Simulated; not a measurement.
A geometry relaxed with CAM-B3LYP-D3(BJ)/def2-TZVPD, charge -1, multiplicity 1:

```xyz
7

C      1.9012    -0.1784     0.1191
C      0.7316    -0.0973    -0.1650
Si    -1.1093     0.0176    -0.6086
O     -1.9319    -1.2848    -0.4142
H      2.9301    -0.2608     0.3722
H     -1.0138     0.5803    -2.0073
H     -1.5079     1.2233     0.2098
```

Q: Write the SMILES and the bond lengths and angles.

A: `C#C[SiH2][O-]`
Bond lengths (Å): C1–C2 1.206, C1–H5 1.063, C2–Si3 1.897, Si3–O4 1.553, Si3–H6 1.511, Si3–H7 1.511. Angles (°): C2–C1–H5 179.4, C1–C2–Si3 179.6, C2–Si3–O4 115.7, C2–Si3–H6 100.2, C2–Si3–H7 100.2, O4–Si3–H6 117.5, O4–Si3–H7 117.5, H6–Si3–H7 102.8.
